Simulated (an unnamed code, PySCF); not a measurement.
This PySCF input computes a CCSD(T)/cc-pVDZ energy:

```python
from pyscf import gto, scf, mp, cc as ccmod

mol = gto.M(
    atom='''
    F     0.49065338    0.33242826   -1.27118149
    H     0.09685260    0.12889191   -0.43710122
    O    -0.50155706   -0.26962010    1.09288252
    H    -0.39575297   -1.19933885    1.32351234
    H    -0.10452356    0.23555345    1.81116217
    ''',
    basis='cc-pvdz',
    charge=0,
    spin=0,
    verbose=4,
)

mf = scf.RHF(mol)
mf.conv_tol = 1e-10
mf.max_cycle = 100
mf.kernel()
mp2 = mp.MP2(mf, frozen=2).run()
cc = ccmod.CCSD(mf, frozen=2)
cc.max_cycle = 100
cc.kernel()
et = cc.ccsd_t()
print(f'E(CCSD(T)) = {cc.e_tot + et:.9f}')
```

Problem. Write an input for the same energy in the unnamed code and say what it gives.

Solution. 
Unnamed-code input:
```yaml
crystal:
  periodic: [false, false, false]
  atoms:
    - {symbol: F, position_ang: [0.49065338, 0.33242826, -1.27118149]}
    - {symbol: H, position_ang: [0.09685260, 0.12889191, -0.43710122]}
    - {symbol: O, position_ang: [-0.50155706, -0.26962010, 1.09288252]}
    - {symbol: H, position_ang: [-0.39575297, -1.19933885, 1.32351234]}
    - {symbol: H, position_ang: [-0.10452356, 0.23555345, 1.81116217]}
basis:
  gaussian:
    orbitals: cc-pVDZ
magnetization: {spin_polarized: false}
correlation: {method: ccsd_t, electrons: outside_noble_gas}
```
It gives -176.48680 Eh, and PySCF -176.48680 Eh, a difference of 0.00 mEh.
